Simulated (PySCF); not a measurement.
## ²⁹Si chemical shifts

- shielding tensors at PBE0/pcSseg-1 (GIAO)
- geometry: GFN2-xTB
- program: PySCF 2.14
- gas phase, non-relativistic Hamiltonian, rapidly exchanging positions averaged, one computed conformer

Shieldings were converted by a linear fit to measured shifts: ²⁹Si: δ = 279.94 − 0.822σ (rms 8.9 ppm, 72 shifts, 25.8 ppm with the 6 outliers that the fit left out vs TMS, solution or neat liquid). A few per cent of atoms miss by over 2 rms, more outside the fitted compound classes.

(1) Give the ²⁹Si shifts of `Cl[SiH2]N1[SiH2]CN[SiH2][SiH2]1`, `[SiH3]/C=C(/Cl)C[SiH3]`, `N[Si](F)(F)[SiH2][SiH3]`, `F[SiH2][C@](F)(Cl)C[SiH3]`.

(2) Order these by ²⁹Si shift, lowest first.
A. C=C[Si@@H](SC)C1=CC[C@H]1F
B. CCCc1cc([SiH3])sc1F
C. C=N[Si@H]1SC=C(C)S1
D. CC#C[C@@]1(F)CS[SiH2][C@@H]1C

## Answers

(1) 
```
                                                  compound                                              environment  δ (ppm)
[Cl:1][SiH2:2][N:3]1[SiH2:4][CH2:5][NH:6][SiH2:7][SiH2:8]1                        Si2: silicon bonded to Cl, N, 2 H    -17.4
[Cl:1][SiH2:2][N:3]1[SiH2:4][CH2:5][NH:6][SiH2:7][SiH2:8]1   Si4: silicon bonded to C, N, 2 H, in a 6-membered ring    -33.7
[Cl:1][SiH2:2][N:3]1[SiH2:4][CH2:5][NH:6][SiH2:7][SiH2:8]1  Si8: silicon bonded to N, Si, 2 H, in a 6-membered ring    -52.7
[Cl:1][SiH2:2][N:3]1[SiH2:4][CH2:5][NH:6][SiH2:7][SiH2:8]1  Si7: silicon bonded to N, Si, 2 H, in a 6-membered ring    -58.6
             [SiH3:1]/[CH:2]=[C:3](/[Cl:4])[CH2:5][SiH3:6]                            Si6: silicon bonded to C, 3 H    -63.2
             [SiH3:1]/[CH:2]=[C:3](/[Cl:4])[CH2:5][SiH3:6]                            Si1: silicon bonded to C, 3 H    -78.6
               [NH2:1][Si:2]([F:3])([F:4])[SiH2:5][SiH3:6]                        Si2: silicon bonded to 2 F, N, Si    -17.0
               [NH2:1][Si:2]([F:3])([F:4])[SiH2:5][SiH3:6]                           Si6: silicon bonded to Si, 3 H   -102.6
               [NH2:1][Si:2]([F:3])([F:4])[SiH2:5][SiH3:6]                         Si5: silicon bonded to 2 Si, 2 H   -120.8
         [F:1][SiH2:2][C@:3]([F:4])([Cl:5])[CH2:6][SiH3:7]                         Si2: silicon bonded to C, F, 2 H    -10.6
         [F:1][SiH2:2][C@:3]([F:4])([Cl:5])[CH2:6][SiH3:7]                            Si7: silicon bonded to C, 3 H    -70.6
```

(2) B (-70.1 ppm, silicon bonded to C, 3 H), A (-30.8 ppm, silicon bonded to 2 C, S, H), D (-15.4 ppm, silicon bonded to C, S, 2 H, in a 5-membered ring), C (4.7 ppm, silicon bonded to N, 2 S, H, in a 5-membered ring).

Cost: 8 timed runs behind this (PBE0/pcSseg-1 NMR shielding; inputs of 13 to 21 atoms) took 21 s to 3 min of wall time each (median 66 s), on one thread of various Arm Neoverse and Intel Xeon processors. The hosts were shared with other jobs.
